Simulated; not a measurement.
`BC[SiH2]BO` → `[CH2]` (triplet) + `B[SiH2]BO`  (formal loss of a carbene)

Gas-phase electronic energies from the program, PBE0-D4/def2-TZVP geometries. CCSD(T)/CBS is the MP2 limit (def2-TZVPP, def2-QZVPP) plus CCSD(T) − MP2 in def2-TZVPP, frozen cores. This one scheme is used for every species. Functionals use def2-TZVPP. B3LYP here is the variant with VWN-RPA as its local correlation; programs differ in this. Triplets are unrestricted, without spin–orbit coupling. One conformer a species, not always the lowest.

| level | ΔE (kJ/mol) |
| --- | --- |
| PBE-D4 | 515.1 |
| PBE0-D4 | 509.1 |
| B3LYP | 490.8 |
| MP2/def2-TZVPP | 521.7 |
| SCS-MP2/def2-TZVPP | 516.3 |
| CCSD/def2-TZVPP | 487.3 |
| HF/def2-QZVPP | 356.1 |
| SCS-MP2/def2-QZVPP | 525.1 |

Question: What does CCSD(T)/CBS give? (Estimate.)

Answer: Computed: +512.9 kJ/mol. The listed levels differ from it by 2.2, -3.8, -22.1, 8.8, 3.4, -25.6, -156.8, 12.2 kJ/mol.

Largest T1 diagnostic among the species: 0.016.

From PBE to PBE0 (25 % exact exchange), in def2-TZVPP and without D4, ΔE moves by −4.9 kJ/mol. The D4 term adds +11.8 kJ/mol with B3LYP and +6.3 kJ/mol with PBE0; it sums over pairs of atoms, weighted by their polarisabilities, and B3LYP, whose exchange is more repulsive, gets the larger term.

CCSD(T)/CBS has its own doubt, a few kJ/mol and more with outer-core shells, so smaller differences from it don't rank the levels.

Wall times of runs on species here (3 to 13 atoms): PBE-D4/def2-TZVPP single point (3 runs), 0.5 to 2.7 s each on 2 to 4 threads; CCSD(T)/def2-QZVPP single point, 5.5 s on 2 threads; PBE0-D4/def2-TZVP relaxation (3 runs), 2.4 to 47 s each on 2 to 4 threads; CCSD(T)/def2-TZVPP single point (3 runs), 1 s to 3.1 min each on 2 to 4 threads. They ran on various AMD EPYC, Arm Neoverse and Intel Xeon processors. The hosts were shared, and the program was a development build.
